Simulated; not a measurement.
Numerical settings for the curium ion Cm+, [Rn] 5f7 7s2. All-electron calculation, Dirac Kohn-Sham, PBEsol, spin-unpolarised, spherical densities, finite nucleus; open shells fill j = l - 1/2 first; Fermi nuclear charge, rms radius 5.8153 fm. Program: a radial shooting solver on a logarithmic mesh with Libxc functionals. The defaults (mesh step 0.008 in ln r, mesh end at 40 bohr or more with all orbitals vanishing there, Anderson mixing 0.5 over 9 steps, residual threshold near 1e-9 with the energy settled to 1e-9 hartree or 1e-11 of itself, here a cap of 95 iterations) give E = -31331.830 hartree and 7s1/2 at -10.524 eV in 16 iterations. Run on one thread of a shared host, so times are rough (Arm Neoverse V1): 0.23 s of CPU time, 0.23 s wall, 16 iterations on 2398 mesh points. Changes against that run (0 stands for a change within the tolerance of the run):

setting,iterations,converged,E (mhartree),e(7s1/2) (meV),CPU (s)
mesh step in ln r 0.012,16,yes,0,0,0.16
mesh step in ln r 0.03,16,yes,+0.0308,0,0.08
mesh step in ln r 0.12,4,no,diverged,-,0.01
mesh end (bohr) 3,14,level above zero,+3.39e+03,+4.18e+04,0.16
mesh end (bohr) 8,16,yes,+3.61,+135,0.21
residual threshold 0.01,10,yes,0,+0.4,0.18
residual threshold 1e-05,11,yes,0,+0.129,0.19
mixing 2.5,15,yes,0,0,0.23
"linear mixing, mixing 1",95,no,+5.49e+05,-7.33e+05,4.8
"linear mixing, mixing 0.2",89,yes,0,0,0.87
mixing history 2,22,yes,0,0,0.28
iteration cap 8,8,no,0,+1.29,0.13

Settled on a wrong energy, with an occupied level pushed above zero by the early mesh end: mesh end (bohr) 3 (+3.39 hartree). Apart from these: settings that end as converged yet miss the energy by more than 1 mhartree: mesh end (bohr) 8 (+0.00361 hartree). A mesh that ends early acts as a hard wall.
